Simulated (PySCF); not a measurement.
Unknown compound

Molecular formula: C$_{5}$H$_{12}$Si. Simulated spectra:

¹H NMR (500 MHz, computed): δ 5.92 (br s, 1H), 5.70 (br s, 1H), 4.53 (sept, 1H), 1.93 (s, 3H), 0.15 (d, 6H).

¹³C{¹H} NMR (computed): δ 155.1 (C), 133.2 (CH2), 25.6 (CH3), -3.2 (CH3).

Equivalent nuclei averaged, isolated molecule, no relativistic terms, one conformer. GFN2-xTB geometry; shielding tensors at PBE0/pcSseg-1 (GIAO); PySCF 2.14.

Chemical shifts δ = σref − σ; ¹H (σ = 31.72 ppm) and ¹³C (σ = 186.93 ppm) vs TMS, all at this level.

Task: Which of these isomers gave the spectra?
A. C[C@H]1C[C@H]([SiH3])C1
B. CCC1C[SiH2]C1
C. C=C([SiH3])C(C)C
D. C=C(C)[SiH](C)C
E. C/C=C(\C)C[SiH3]
F. CC(C)[C@H]1C[SiH2]1

Result: D. 

- The formula gives 1 degree of unsaturation (no ring in the answer).
- 4 carbon signals for 5 carbons: some carbons are equivalent by symmetry or fast rotation.
- Carbon types of the structure: 1 × C, 1 × CH2, 3 × CH3, leaving 1 H on heteroatoms.
- δC 155.1: fully substituted alkene carbon; an sp2 carbon of a C=C bond.
- δC 133.2: terminal =CH2 carbon; as expected for a trigonal carbon in a double bond.
- δC -3.2: methyl carbon bonded to Si; an electropositive neighbour leaves it electron-rich and shielded.
- δH 5.92, 5.70: hydrogen on a terminal =CH2 carbon; a vinylic proton, deshielded by the sp2 carbon and the C=C anisotropy.
- δH 0.15: hydrogen on a methyl carbon bonded to Si; an electropositive neighbour shields it, as in TMS itself.

The others: C=C([SiH3])C(C)C has carbons computed at 158.4, 134.3, 45.8, 24.2, with a different DEPT pattern; CCC1C[SiH2]C1 would give 7 signals for carbon-bound and other non-exchanging H, not 5; C[C@H]1C[C@H]([SiH3])C1 would give 6 signals for carbon-bound and other non-exchanging H, not 5; C/C=C(\C)C[SiH3] would give 5 carbon signals, not 4; CC(C)[C@H]1C[SiH2]1 would give 5 carbon signals, not 4.

Shifts are as computed. Against solution values, carbons near 30 ppm lie about +3 ppm off and those near 130 ppm about +5 ppm. Of 1309 compounds with measured shifts, 239 miss one by over three times the rms of a fit or turn the order of signals round; such compounds aren't used in these exercises. No couplings were computed; multiplicities are counted from neighbouring protons, with m where these are inequivalent, close in shift, in a saturated or five-membered ring or joined by F or P, and br s for small geminal =CH2 splittings.

Time and hardware: 6 timed runs behind this (PBE0/pcSseg-1 NMR shielding; inputs of 18 atoms) took 22 to 54 s of wall time each (median 39 s), on one thread of Arm Neoverse N1 (where recorded). Some hosts were shared, so the times are rough.
